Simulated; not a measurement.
Stepwise reaction of `[CH3][Y]([F])[F]` with methanol, as a gas-phase model of exchange steps in deposition or etching. ΔE in kJ/mol.

Isolated molecules relaxed with PBE0-D4/def2-TZVP; ΔE leaves out vibrations. CCSD(T)/CBS adds triple-zeta CCSD(T) − MP2 to the extrapolated MP2 energy (def2 sets, frozen cores). This one scheme is used for every species. Functionals use def2-TZVPP. B3LYP here is the variant with VWN-RPA as its local correlation; programs differ in this. Elements past krypton have def2 core potentials. For Y outer-core shells are correlated without core-valence functions, which leaves a few kJ/mol of doubt a bond. Each species was taken in one conformer, which may not be the lowest.

```tsv
step	reaction	PBE-D4	B3LYP-D4	ωB97M-V	CCSD(T)/CBS
2	`C[O][Y]([CH3])[F]` + CH₃OH → `C[O][Y]([CH3])[O]C` + H–F	56.7	56.0	56.6	49.3
```

(1) Give the row of step 1, `[CH3][Y]([F])[F]` + CH₃OH → `C[O][Y]([CH3])[F]` + H–F. (Best estimate.)

(2) By hand: ΔE of the 2 steps together at CCSD(T)/CBS.

Results:

(1) The program gave:
| step | reaction | PBE-D4 | B3LYP-D4 | ωB97M-V | CCSD(T)/CBS |
| --- | --- | --- | --- | --- | --- |
| 1 | `[CH3][Y]([F])[F]` + CH₃OH → `C[O][Y]([CH3])[F]` + H–F | 53.9 | 52.9 | 53.9 | 47.0 |

(2) (47.0) + (49.3) = 96.3 kJ/mol, or 48.1 kJ/mol a step.

In ΔE the steps differ by no more than 2.3 kJ/mol. All are uphill at CCSD(T)/CBS. PBE-D4 differs from CCSD(T)/CBS by 6.9 to 7.4 kJ/mol a step. Isolated molecules leave out the surface, adducts and barriers. Largest T1 diagnostic: 0.015.

Wall-clock times of runs on species here (2 to 15 atoms): PBE0-D4/def2-TZVPP single point (5 runs), 0.15 to 1.8 s each on 2 to 4 threads, plus one NVIDIA H100 GPU for one of the runs; PBE0-D4/def2-TZVP vibrational analysis (4 runs), 1.2 to 81 s each on 2 to 4 threads. The processor was AMD EPYC 7R13 (where recorded). Some hosts and some GPUs were shared with other jobs. The program was a development build.
